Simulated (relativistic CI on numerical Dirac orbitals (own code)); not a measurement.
## Hs XCVII: computed level list

These numbers are calculated, not measured: Dirac-Coulomb-Breit CI, separate exchange-only KLI orbitals for each configuration, model QED (radiative potential, 1s self-energy scaled to tabulated hydrogen-like ionisation energies), unscaled Slater integrals (own radial code, finite nucleus).

Configuration list (outside the closed core [Ne]): 3s2, 3s 3p, 3p2, 3s 3d, 3d2, 3p 3d, 3p 4s, 3s 4s, 3d 4s, 3s 4p, 3s 4d, 3s 4f, 3s 5s, 3s 5p, 4s2, 3s 5d, 3s 5f, 3s 5g, 3s 6s, 3s 6p, 3s 6d. Levels of other configurations are missing.

```csv
No.,Configuration,Term,J,E (eV),%,Next component (%),Lifetime (s)
1,3s2,1S,0,0.00,99,,
2,3s 3p,3P°,0,262.17,100,,
3,3s 3p,3P°,1,290.00,68,32 1P°,2.12e-11
4,3p2,3P,0,619.85,67,33 1S,3.50e-12
5,3s 3p,3P°,2,2749.95,100,,1.36e-11
6,3s 3p,1P°,1,2810.24,68,32 3P°,7.86e-15
7,3p2,1D,2,3063.98,41,21 3s 3d 3D,1.92e-13
8,3p2,3P,1,3080.20,97,3 3s 3d 3D,1.17e-14
9,3s 3d,3D,1,3094.16,97,3 3p2 3P,1.23e-14
10,3s 3d,3D,2,3133.22,43,25 3p2 1D,6.24e-15
11,3p 3d,3F°,2,3371.38,75,20 1D°,7.43e-12
12,3p 3d,3D°,1,3436.52,51,32 1P°,1.05e-14
13,3s 3d,3D,3,3562.69,100,,4.53e-13
14,3s 3d,1D,2,3590.39,64,36 3D,2.68e-13
15,3p 3d,3P°,2,3876.77,48,35 3D°,4.24e-13
16,3p 3d,3F°,3,3883.26,46,32 1F°,4.95e-13
17,3p2,3P,2,5578.57,66,34 1D,5.33e-15
18,3p2,1S,0,5611.51,67,33 3P,5.37e-15
19,3p 3d,3D°,2,5886.22,53,21 1D°,6.09e-15
20,3p 3d,3F°,3,5900.84,52,38 1F°,6.34e-15
21,3p 3d,3P°,1,5902.69,55,39 3D°,6.03e-15
22,3p 3d,3P°,0,5903.30,100,,6.00e-15
23,3d2,3F,2,6212.36,69,27 1D,7.10e-15
24,3d2,3P,0,6258.38,63,37 1S,6.82e-15
25,3p 3d,3F°,4,6337.27,100,,1.11e-14
26,3p 3d,1D°,2,6355.71,45,43 3P°,1.04e-14
27,3p 3d,3D°,3,6382.96,69,30 1F°,1.05e-14
28,3p 3d,1P°,1,6404.48,61,28 3P°,1.00e-14
29,3d2,3F,3,6675.06,100,,1.39e-14
30,3d2,3P,2,6693.57,50,26 1D,1.34e-14
31,3d2,1G,4,6697.46,78,22 3F,1.44e-14
32,3d2,3P,1,6704.71,100,,1.32e-14
33,3d2,3F,4,7151.20,78,22 1G,2.38e-13
34,3d2,1D,2,7169.37,48,45 3P,2.09e-13
35,3d2,1S,0,7213.29,63,37 3P,1.61e-13
36,3s 4s,3S,1,8503.70,100,,1.95e-15
37,3s 4s,1S,0,8532.54,100,,1.99e-15
38,3s 4p,3P°,0,8637.86,100,,6.56e-15
39,3s 4p,3P°,1,8639.50,67,33 1P°,2.23e-15
40,3p 4s,3P°,0,8811.44,100,,2.52e-15
41,3p 4s,3P°,1,8813.57,67,33 1P°,2.19e-15
42,3s 4p,3P°,2,9644.60,100,,1.15e-14
43,3s 4p,1P°,1,9652.70,67,33 3P°,5.33e-15
44,3s 4d,3D,1,9770.36,100,,2.01e-15
45,3s 4d,3D,2,9771.20,61,39 1D,2.00e-15
```

Energies count from the lowest computed level; ° marks odd parity; lifetimes are radiative, by E1, M1, E2, M2 decay to levels of this space only; some are left blank where a channel outside the calculation adds to the decay or the decay crosses a small, uncertain gap.

The mean weight of the leading LS term, summed over parents, in these 45 levels is 74 %, and that of the leading jj configuration (from the same eigenvectors) 98 %, so jj coupling describes them better and the LS labels are nominal.

At this charge energies of transitions that change n are usually good to better than 1 %, and those within a shell (Δn = 0) to a few per cent.

LS names give the leading component of a level, which can be under half, so a name can repeat, a term be missing and a line seem to break the LS rules.

Timing: the calculation behind this took 1.2 s of wall time on one thread (processor not recorded).
